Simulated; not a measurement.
The numbers below are computed, except where a source is named.
Species: the lawrencium ion Lr82+. Configuration: [Ar] 3d3.

Level of theory: non-relativistic Kohn-Sham, LDA (Slater exchange, Perdew-Wang correlation), spin-unpolarised, spherical densities, point nucleus; relativity is left out, which matters for an element this heavy (a radial shooting solver on a logarithmic mesh with Libxc functionals).

Energy parts (eV):
part                       energy
total                  -691118.99
kinetic                 691055.66
electron-nucleus      -1442420.46
Hartree                  66846.33
exchange-correlation     -6600.52

Orbitals (lengths in bohr, moments of r in powers of bohr; <r^-3> diverges for s and p1/2; r(max) is where P^2 peaks):
orbital	occ.	eigenvalue (eV)	<1/r>	<r^4>	<r^-3>	r(max)
1s	2	-133961.2	102.4	2.079e-07	-	0.009748
2s	2	-29326.82	24.59	0.00003075	-	0.05239
2p	6	-28747.63	24.60	0.00001886	40530	0.04047
3s	2	-11892.46	10.33	0.0007830	-	0.1365
3p	6	-11647.19	10.30	0.0006534	10600	0.1271
3d	3	-11240.61	10.21	0.0003815	1967	0.09760
4s	0	-6390.943	5.605	0.008282	-	0.2669
4p	0	-6279.962	5.577	0.007655	4149	0.2595

The highest occupied level is 3d at -11240.6 eV. The density falls to 0.001 e/bohr^3 at r = 0.44 bohr.

The run behind this took 0.05 s of wall time on one thread (processor not recorded).
